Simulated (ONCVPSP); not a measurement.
**Pu ONCV: all-electron and pseudo phase curves**

```
Element                 : plutonium
Generator               : ONCVPSP 4.0.1
Type                    : optimised norm-conserving Vanderbilt (ONCV)
Functional              : PBEsol
Relativity              : scalar-relativistic
Frozen core             : [Xe] 4f14 5d10
Valence charge          : 16
Reference configuration : 5f6 6s2 6p6 7s2
Partial waves           : 6s+7s: rc 1.90 bohr, ncon 4, nbas 7, qcut 5.1 1/bohr, 2 projectors; 6p: rc 2.70 bohr, ncon 3, nbas 7, qcut 6.1 1/bohr, 1 projector; d scattering state at 0.09 Ha: rc 2.25 bohr, ncon 3, nbas 7, qcut 3.9 1/bohr, 3 projectors, debl 3.2 Ha; 5f: rc 1.90 bohr, ncon 4, nbas 8, qcut 8.6 1/bohr, 2 projectors, debl 2.9 Ha
Local potential         : polynomial inside 1.65 bohr (lpopt 5, dvloc0 0 Ha)
Core correction         : polynomial model core, fcfact 0.5
```

In the d channel the program set the typed energies aside and used 0.050, 3.250, 6.450 Ha.

The phase is arctan(r·R′/R) of the radial function R(r), unwrapped; energies in Ha, scanned from -3 to 5 Ha. A pole is an energy at which the radial function vanishes at the test radius. The pseudo phase is shifted by a multiple of π to meet the all-electron one at the reference energy, and phase errors are pseudo minus all-electron; the curves can meet again beyond the range given. Levels narrower than the energy grid can be missing from the lists of poles.

Question: For each channel, where are the poles, and over which energies does the pseudopotential scatter like the atom?

Answer:

```csv
channel,radius (bohr),reference energy (Ha),"poles, all-electron","poles, pseudo",unbroken range about the reference energy with phases within 0.05 rad,phase error 1 Ha above the reference energy (rad)
s,1.93,-0.14,-1.04,"-1.04, 2.32",below 1.9,-0.001
p,2.75,-0.82,"-0.62, 2.90","-0.62, 1.18, 3.75",below 0.0,-0.104
d,2.28,0.05,1.54,1.54,the whole range,-0.000
f,1.93,-0.07,0.36,0.36,the whole range,+0.001
```

Note: no bound ghost flagged; GHOST(+) flagged for s at 63.5 eV.

Phases in the p channel:

```tsv
E (Ha)	all-electron	pseudo
-2.98	1.374	1.373
-2.76	1.361	1.361
-2.54	1.346	1.346
-2.32	1.328	1.327
-2.10	1.303	1.302
-1.88	1.268	1.267
-1.66	1.215	1.213
-1.44	1.115	1.112
-1.22	0.846	0.838
-1.00	-0.451	-0.460
-0.78	-1.395	-1.396
-0.56	-1.613	-1.617
-0.34	-1.725	-1.734
-0.12	-1.819	-1.843
0.10	-1.929	-1.999
0.32	-2.102	-2.347
0.54	-2.447	-3.406
0.76	-3.173	-4.273
0.98	-3.904	-4.562
1.20	-4.247	-4.724
1.42	-4.411	-4.893
1.64	-4.505	-5.249
1.86	-4.566	-6.569
2.08	-4.610	-7.374
2.30	-4.644	-7.581
2.52	-4.672	-7.673
2.74	-4.696	-7.729
2.96	-4.719	-7.767
3.18	-4.740	-7.796
3.40	-4.762	-7.821
3.62	-4.786	-7.842
3.84	-4.814	-7.862
4.06	-4.848	-7.881
4.28	-4.894	-7.902
4.50	-4.963	-7.924
4.72	-5.087	-7.950
4.94	-5.369	-7.983
```

The phases are scanned on a grid, which can step over a narrow ghost, so a range of agreement may be shorter than given.

Time and hardware: the ONCVPSP run behind this needed 5 s on one thread (processor not recorded).
